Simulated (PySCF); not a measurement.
B(H)(Me)2(PH3) (C2H10BP), SMILES CBC.P (of its parts, which are bonded in the computed structure), neutral, multiplicity 1. Atoms are numbered in the order given.

```xyz
14

B     -0.5925     0.4659     0.0000
H     -0.4377     1.6874     0.0000
C     -1.2165    -0.1181     1.3754
H     -2.2718     0.2042     1.4331
H     -0.7294     0.2495     2.2955
H     -1.2275    -1.2224     1.4195
C     -1.2165    -0.1181    -1.3754
H     -2.2718     0.2042    -1.4331
H     -1.2275    -1.2224    -1.4195
H     -0.7294     0.2495    -2.2955
P      1.3607    -0.0342     0.0000
H      2.1494     0.4262    -1.0841
H      1.7464    -1.4019     0.0000
H      2.1494     0.4262     1.0841
```
Charge 0, spin multiplicity 1.

Geometry: B3LYP-D3(BJ)/def2-SVP. The structure was generated by enumeration; whether it is a known compound was not checked.

Two levels are set side by side: PBE/pcSseg-1 (PySCF) and HF/pcSseg-1 (PySCF). GIAO shifts against BF3 (¹¹B), PH3 (³¹P), TMS (¹H), TMS (¹³C) at the same level; non-relativistic, no solvent, atoms listed together averaged. Differences are taken from unrounded values.

```tsv
quantity	HF	PBE	PBE minus HF
δ(¹¹B) of B1 (ppm)	-30.9	-36.1	-5.1
δ(¹H) of H2 (ppm)	2.33	2.93	0.59
δ(¹³C) of C3, C7 (ppm)	6.6	7.3	0.7
δ(³¹P) of P11 (ppm)	113.4	121.2	7.8
```

Rough cost on one machine, each run with all the roots and properties that it gave: HF against PBE within a factor of 2.
